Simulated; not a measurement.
Reactions of CH$_{7}$FOSi$_{2}$ (`C[SiH](F)[SiH2]O`).

Isolated molecules relaxed with PBE0-D4/def2-TZVP; ΔE leaves out vibrations. CCSD(T)/CBS adds triple-zeta CCSD(T) − MP2 to the extrapolated MP2 energy (def2 sets, frozen cores). This one scheme is used for every species. Functionals use def2-TZVPP. Triplets are unrestricted, without spin–orbit coupling. def2 core potentials past Kr. For In outer-core shells are correlated without core-valence functions, which leaves a few kJ/mol of doubt a bond. Each species was taken in one conformer, which may not be the lowest.

```csv
reaction,PBE-D4 (kcal/mol),CCSD(T)/CBS(def2) (kcal/mol)
`C[SiH](F)[SiH2]O` + `O[SiH](O)S` → `C[SiH](F)S[SiH](O)O` + `O[SiH3]`,-21.5,-24.5
`C[SiH](F)[SiH2]O` + NH₃ → `C[SiH](F)[SiH2]N` + H₂O,9.4,9.3
`C[SiH](F)[SiH2]O` + CH₃NH₂ → `CN[SiH](C)F` + `O[SiH3]`,-16.8,-21.9
`C[SiH](F)[SiH2]O` + `[OH][In]([OH])[SH]` → `C[O][In]([OH])[SH]` + `O[SiH2][SiH2]F`,27.2,27.1
`C[SiH](F)[SiH2]O` + H–F → `C[SiH](F)F` + `O[SiH3]`,-35.7,-41.6
`C[SiH](F)[SiH2]O` → `[CH2]` (triplet) + `O[SiH2][SiH2]F`,118.2,115.9
`C[SiH](F)[SiH2]O` + BH₃ → `B[SiH2][SiH](C)F` + H₂O,14.3,19.1
`C[SiH](F)[SiH2]O` + H₂O → `C[SiH](O)[SiH2]O` + H–F,9.6,9.9
`C[SiH](F)[SiH2]O` + H₂S → `C[SiH](F)[SiH2]S` + H₂O,2.8,4.4
`C[SiH](F)[SiH2]O` + HCl → `O[SiH2][SiH](F)Cl` + CH₄,-25.3,-25.6
```

Largest T1 diagnostic: 0.016, for `[OH][In]([OH])[SH]`.

Wall times of runs on species here: PBE0-D4/def2-TZVP relaxation (23 runs), 0.6 s to 2.2 min each. They ran on 2 to 4 threads of various AMD EPYC, Arm Neoverse and Intel Xeon processors (where recorded), plus one NVIDIA H100 GPU for 2 of the runs. Some shared hosts and GPUs; development build.
